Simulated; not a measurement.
One change: `O=C=[N][InH2]` becomes `O=C=[N][SnH3]`.

PBE0-D4/def2-TZVP geometries, multiplicity 1.

Elements past krypton have def2 core potentials.

```tsv
property	`O=C=[N][InH2]`
HOMO energy (PBE/def2-TZVPP) / eV	-6.67
HOMO energy (ωB97M-V/def2-TZVPP) / eV	-10.19
HOMO energy (PBE0/def2-TZVPP) / eV	-7.99
HOMO–LUMO gap (PBE0/def2-TZVPP) / eV	5.88
LUMO energy (ωB97M-V/def2-TZVPP) / eV	-0.60
HOMO–LUMO gap (PBE/def2-TZVPP) / eV	3.86
```

(1) Give the same properties after the change, and the shifts. (Estimate.)

Results:

(1) The calculation gave: 
| property | `O=C=[N][SnH3]` | shift |
| --- | --- | --- |
| HOMO energy (PBE/def2-TZVPP) / eV | -6.83 | -0.16 |
| HOMO energy (ωB97M-V/def2-TZVPP) / eV | -10.44 | -0.25 |
| HOMO energy (PBE0/def2-TZVPP) / eV | -8.21 | -0.22 |
| HOMO–LUMO gap (PBE0/def2-TZVPP) / eV | 7.51 | 1.63 |
| LUMO energy (ωB97M-V/def2-TZVPP) / eV | 0.78 | 1.38 |
| HOMO–LUMO gap (PBE/def2-TZVPP) / eV | 5.35 | 1.49 |

With PBE0 the HOMO falls by 0.22 eV and the LUMO rises by 1.40 eV, so the gap widens by about 1.62 eV. PBE moves the HOMO by -0.16 eV and ωB97M-V by -0.25 eV.

Positive LUMOs are unbound, so they and the gaps depend on the basis.

Wall times of runs on species here (6 to 7 atoms): PBE0-D4/def2-TZVPP single point (2 runs), 0.8 to 1.3 s each; PBE0-D4/def2-TZVP vibrational analysis (2 runs), 26 to 49 s each. They ran on 4 threads of Arm Neoverse V2 or Intel Xeon 6975P-C. The hosts were shared with other jobs. The program was a development build.
